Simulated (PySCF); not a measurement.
# TDDFT excited states: C5H14O3Sn

Species: SnEt(OMe)3, C5H14O3Sn.
SMILES: `C[O][Sn]([O]C)([O]C)[CH2]C`

Method used: TDDFT CAM-B3LYP/def2-SVPD, vertical, gas phase, core orbitals frozen in the response, def2 core potentials past Kr in PySCF. Geometry: PBE0-D3(BJ)/def2-SVP, one conformer, isolated molecule. Spin–orbit coupling is left out.

Task: List the vertical singlet excitations with oscillator strengths and describe the spectrum.

Result: 

```tsv
state	E (eV)	E (hartree)	f	main configurations (H = HOMO, L = LUMO)
S1	5.79	0.2126	0.067	H→L (70%), H-2→L (14%)
S2	5.83	0.2144	0.0077	H-2→L (66%), H→L (14%)
S3	5.91	0.2171	0.025	H-1→L (77%)
S4	6.44	0.2368	0.045	H-4→L (79%)
S5	6.47	0.2378	0.077	H-3→L (84%)
S6	6.92	0.2542	0.074	H-5→L (64%)
S7	7.28	0.2676	0.024	H→L+1 (59%), H-2→L+2 (12%)
S8	7.41	0.2723	0.032	H→L+3 (39%), H-2→L+1 (16%), H→L+2 (11%)
S9	7.48	0.2747	0.028	H-1→L+1 (41%), H-1→L+2 (11%)
S10	7.55	0.2776	0.024	H→L+3 (32%), H-2→L+1 (14%), H-1→L+1 (14%)
```

Triplets (Tamm–Dancoff): T1 5.14 eV, H→L (76%); T2 5.39 eV, H-1→L (65%), H-2→L (12%); T3 5.44 eV, H-2→L (60%), H-1→L (12%); T4 5.78 eV, H-3→L (69%).

The lowest singlet comes at 214 nm (558 kJ/mol) in the ultraviolet; it is of moderate strength; its leading configuration is HOMO→LUMO (70%). The largest oscillator strength of a single state is 0.077. Löwdin shares by element: HOMO oxygen 58%, carbon 8% or more (atoms not listed hold the other 34%); LUMO tin 29%, oxygen 19% or more, carbon 15% or more (atoms not listed hold the other 36%). Of the 10 states listed, 9 reach f = 0.01 and none stays under 0.0005. Weighted by f, the mean energy of these states is 6.64 eV. Singlets were solved by full linear response, triplets in the Tamm–Dancoff approximation.

Time and hardware: the TDDFT CAM-B3LYP/def2-SVPD run behind this (23 atoms in its input) needed 6.2 min on one thread of Arm Neoverse N1, with a peak memory of 1.9 GiB. The host was shared with other jobs, which can slow a run.
